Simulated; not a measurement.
N+, 6 electrons, occupied as [He] 2s1 2p2 3p1 (not the ground configuration).

Method: non-relativistic Kohn-Sham, Wu-Cohen GGA, spin-unpolarised, spherical densities, point nucleus; computed with a radial shooting solver on a logarithmic mesh with Libxc functionals.

Energy parts (hartree):
| part | energy |
|---|---|
| total | -52.64851 |
| kinetic | 52.52487 |
| electron-nucleus | -119.37619 |
| Hartree | 19.88506 |
| exchange-correlation | -5.68225 |

Orbitals (lengths in bohr, moments of r in powers of bohr; r(90%) holds 90 % of the orbital's charge):
\begin{tabular}{lrrrrrr}
orbital & occ. & eigenvalue (hartree) & <r^4> & <1/r> & r(90%) & <r^2> \\ \hline
1s & 2 & -15.23039 & 0.01340 & 6.632 & 0.412 & 0.07144 \\
2s & 1 & -1.52376 & 4.976 & 1.224 & 1.85 & 1.662 \\
2p & 2 & -1.09793 & 5.885 & 1.128 & 1.92 & 1.665 \\
3s & 0 & -0.32011 & 422.4 & 0.3526 & 5.61 & 16.69 \\
3p & 1 & -0.24117 & 680.0 & 0.3105 & 6.33 & 20.94 \\
3d & 0 & -0.15157 & 1250 & 0.2478 & 7.42 & 27.16 \\
\end{tabular}

The highest occupied level is 3p at -6.563 eV. The configuration is held as typed, so some empty levels lie below it. Summed over all electrons, <r^2> = 26.08 bohr^2, which gives a Langevin (diamagnetic) susceptibility term of -20.7 x 10^-6 cm^3/mol. The density falls to 0.001 e/bohr^3 at r = 4.52 bohr.

Timing: the calculation behind this took 0.05 s on one thread (processor not recorded).
